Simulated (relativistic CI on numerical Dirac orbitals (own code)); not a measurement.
## Rg CIV: computed level list

Calculated at this level of theory: Dirac-Coulomb-Breit CI, separate exchange-only KLI orbitals for each configuration, model QED, unscaled Slater integrals (own radial code, finite nucleus).

Configuration list (outside the closed core 1s2): 2s2 2p4, 2s 2p5, 2p6, 2s2 2p3 3s, 2s2 2p3 3p, 2s2 2p3 3d, 2p5 3s, 2s 2p4 3s, 2p5 3p, 2p5 3d, 2s2 2p3 4s, 2s 2p4 3p, 2s2 2p3 4p, 2s2 2p2 3s2, 2s2 2p3 4d, 2s2 2p3 4f. Levels of other configurations are missing.

```tsv
No.	Configuration	Term	J	E (eV)	%	Next component (%)	Landé g	Lifetime (s)
41	2s2 2p3 3p	3D	1	29378.1	74	22 1P	0.570	4.63e-14
42	2s2 2p3 3p	3P	0	29480.5	50	25 1S		1.08e-14
43	2s2 2p3 4p	3D	3	29506.9	51	23 5P	1.283	4.38e-15
44	2s2 2p3 4p	3P	1	29507.6	33	29 1P	1.284	3.82e-15
45	2s2 2p3 4p	3P	2	29530.1	43	21 1D	1.280	4.51e-15
46	2s2 2p3 4p	3P	0	29564.4	51	25 1S		6.99e-15
47	2s2 2p3 4d	3D°	2	29580.7	33	28 3F°	1.011	1.00e-15
48	2s2 2p3 4d	3F°	3	29584.2	27	24 1F°	1.019	1.24e-15
49	2s2 2p3 4d	3D°	1	29587.9	37	27 3P°	1.020	7.06e-16
50	2s2 2p3 4d	3P°	0	29594.5	66	23 5D°		1.51e-15
51	2s 2p4 3s	5P	3	29687.2	67	32 3D	1.469	1.68e-15
52	2s 2p4 3s	3P	2	29756.4	55	20 3D	1.304	4.27e-16
53	2s2 2p3 4d	3F°	4	29836.9	52	23 5D°	1.208	1.23e-15
54	2s2 2p3 4d	3D°	2	29844.3	33	28 3P°	1.191	3.87e-16
55	2s2 2p3 4d	3D°	3	29851.8	49	20 1F°	1.198	2.13e-16
56	2s2 2p3 4d	1P°	1	29862.6	31	30 3D°	1.124	2.75e-16
57	2s2 2p3 4f	3F	3	29871.8	33	31 3G	0.957	5.65e-16
58	2s2 2p3 4f	3G	4	29874.5	27	25 1G	0.994	5.65e-16
59	2s2 2p3 4f	3F	2	29875.7	44	21 3D	0.871	5.59e-16
60	2s2 2p3 4f	3D	1	29881.8	61	23 5F	0.529	5.64e-16
61	2s 2p4 3s	3S	1	29896.8	66	20 5P	1.906	5.30e-16
62	2s 2p4 3s	1P	1	29914.2	35	34 3D	0.923	2.67e-16
63	2s 2p4 3p	3D°	3	29918.6	41	22 5D°	1.248	2.37e-16
64	2s 2p4 3p	5P°	2	29926.9	28	26 3P°	1.504	5.44e-16
65	2s 2p4 3s	3P	2	29936.4	59	21 1D	1.306	5.05e-16
66	2s 2p4 3s	1S	0	29986.8	65	33 3P		5.32e-16
67	2s2 2p3 4f	3F	4	29989.1	50	19 1G	1.149	5.80e-16
68	2s2 2p3 4f	3G	5	29990.0	53	23 5F	1.163	6.12e-16
69	2s2 2p3 4f	3F	3	29990.8	33	31 3D	1.126	5.92e-16
70	2s2 2p3 4f	1D	2	29997.5	30	29 3D	1.063	5.90e-16
71	2s 2p4 3p	3P°	1	30121.1	50	24 1P°	1.242	2.21e-16
72	2s 2p4 3p	3P°	1	30127.4	33	22 3D°	1.255	1.90e-16
73	2s 2p4 3p	3D°	2	30127.5	31	25 3F°	0.995	2.64e-16
74	2s 2p4 3p	3P°	0	30129.6	77	19 5D°		1.14e-15
75	2s2 2p3 3p	5P	3	32332.6	55	22 3F	1.333	6.33e-15
76	2s2 2p3 3p	3P	0	32334.7	100			6.19e-15
77	2s2 2p3 3p	3P	2	32336.2	41	31 3D	1.389	6.41e-15
78	2s2 2p3 3p	3F	4	32342.5	100		1.177	6.44e-15
79	2s2 2p3 3p	1P	1	32345.3	57	24 3D	0.870	6.55e-15
80	2s2 2p3 3p	3D	3	32345.5	73	23 1F	1.172	6.64e-15
81	2s2 2p3 3p	3P	1	32430.8	80	7 1P	1.439	5.60e-15
82	2s2 2p3 3p	1D	2	32436.5	52	31 3P	1.080	5.64e-15
83	2s2 2p3 3p	3D	2	32483.5	43	36 1D	1.100	6.33e-15
84	2s2 2p3 3p	3P	1	32485.6	53	27 3S	1.483	6.63e-15
85	2s2 2p3 3d	3G°	3	32545.7	43	26 3D°	1.010	5.20e-16
86	2s2 2p3 3d	3F°	2	32546.2	41	34 5D°	1.002	8.45e-16
87	2s2 2p3 3d	3G°	4	32548.1	50	40 1G°	0.977	1.00e-14
88	2s2 2p3 3d	5D°	1	32548.4	48	37 3D°	1.010	6.63e-16
89	2s2 2p3 3d	5D°	0	32551.2	55	25 3P°		3.86e-16
90	2s2 2p3 3d	3F°	3	32570.8	37	29 1F°	1.081	9.20e-17
91	2s2 2p3 3d	3D°	2	32578.3	43	28 3P°	1.149	8.60e-17
92	2s2 2p3 3d	3P°	1	32585.8	48	33 3S°	1.398	7.65e-17
93	2s2 2p3 3d	3F°	2	32669.8	73	19 1D°	0.716	1.54e-15
94	2s2 2p3 3d	3D°	1	32695.2	49	33 1P°	0.835	8.29e-17
95	2s 2p4 3p	5D°	4	32976.4	67	32 3F°	1.345	2.48e-15
96	2s 2p4 3p	3D°	3	32984.8	50	36 5P°	1.355	1.09e-15
97	2s 2p4 3p	3S°	1	33008.3	36	36 3P°	1.488	6.55e-16
98	2s 2p4 3p	3P°	2	33067.0	44	19 1D°	1.326	5.83e-16
99	2s2 2p3 3d	5D°	4	33130.3	55	22 3G°	1.254	6.36e-14
100	2s2 2p3 3d	3D°	3	33132.5	52	26 5D°	1.279	8.00e-15
101	2s2 2p3 3d	3G°	5	33141.6	100		1.135	2.62e-13
102	2s2 2p3 3d	3F°	4	33143.3	79	21 1G°	1.133	1.13e-13
103	2s2 2p3 3d	1S°	0	33159.3	45	32 3P°		2.78e-16
104	2s2 2p3 3d	3D°	1	33161.6	50	30 1P°	0.803	2.36e-16
105	2s 2p4 3p	3P°	2	33187.7	23	21 2s2 2p3 3d 3D°	1.305	1.98e-16
106	2s 2p4 3p	3D°	3	33192.9	51	15 3F°	1.193	2.83e-16
107	2s 2p4 3p	3P°	0	33196.1	47	28 1S°		4.17e-16
108	2s2 2p3 3d	3D°	2	33197.2	38	23 2s 2p4 3p 3P°	1.233	1.25e-16
109	2s2 2p3 3d	3S°	1	33200.0	39	25 1P°	1.329	9.56e-17
110	2s2 2p3 3d	1D°	2	33202.7	33	29 2s 2p4 3p 3P°	1.198	1.34e-16
```

Energies count from the lowest computed level; ° marks odd parity; lifetimes are radiative, by E1, M1, E2, M2 decay to levels of this space only.

The mean weight of the leading LS term, summed over parents, in these 70 levels is 50 %, and that of the leading jj configuration (from the same eigenvectors) 96 %, so jj coupling describes them better and the LS labels are nominal.

At this charge energies of transitions that change n are usually good to better than 1 %, and those within a shell (Δn = 0) to a few per cent.

LS names give the leading component of a level, which can be under half, so a name can repeat, a term be missing and a line seem to break the LS rules.

The calculation behind this needed 0.6 s (wall time) on one thread (processor not recorded).
